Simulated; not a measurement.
`[CH3][GeH]([SH])[Cl]` → CH₄ + `[SH][Ge][Cl]`  (germylene formation by 1,1-elimination)

Isolated molecules relaxed with PBE0-D4/def2-TZVP; ΔE leaves out vibrations. CBS: MP2 limit from def2 TZ/QZ plus the TZ coupled-cluster correction, frozen cores. This one scheme is used for every species. DFT in def2-TZVPP. B3LYP here is the variant with VWN-RPA as its local correlation; programs differ in this. For Ge outer-core shells are correlated without core-valence functions, which leaves a few kJ/mol of doubt a bond. Scalar relativity is left out up to krypton. Each species was taken in one conformer, which may not be the lowest.

Task: Is it downhill or uphill in electronic energy at CCSD(T)/CBS, and by how much? (Best estimate.)

Result: Computed: Uphill: ΔE = +41.1 kJ/mol.

Task: What do these levels give: PBE-D4, BHLYP-D4, B2PLYP, B3LYP, HF/def2-SVP, HF/def2-TZVPP? (An estimate is asked.)

Result: Computed: PBE-D4 21.5, BHLYP-D4 36.3, B2PLYP 25.7, B3LYP 1.7, HF/def2-SVP 35.4, HF/def2-TZVPP 35.2 kJ/mol.

Largest T1 diagnostic among the species: 0.014.

Leaving LDA and LC-ωPBE aside and taking each functional with its dispersion term where it has one, the values, not all of them listed here, spread over 69.3 kJ/mol, from BLYP-D4 to PBE-QIDH. LDA lies +38.4 kJ/mol from PBE without D4. From BLYP to BHLYP (50 % exact exchange), in def2-TZVPP and without D4, ΔE moves by +49.0 kJ/mol. At CCSD(T), def2-SVP lies −3.3 kJ/mol from the extrapolated value and def2-TZVPP +13.2 kJ/mol.

Wall-clock times of runs on species here (4 to 9 atoms): BLYP-D4/def2-TZVPP single point (3 runs), 0.25 to 3.3 s each on 2 to 4 threads; PBE0-D4/def2-TZVP vibrational analysis (3 runs), 1.7 to 33 s each on 2 to 4 threads, plus one NVIDIA H100 GPU for one of the runs. They ran on AMD EPYC 7R13 or Arm Neoverse V2 (where recorded). Some hosts and some GPUs were shared, so the times are rough. The program was a development build.
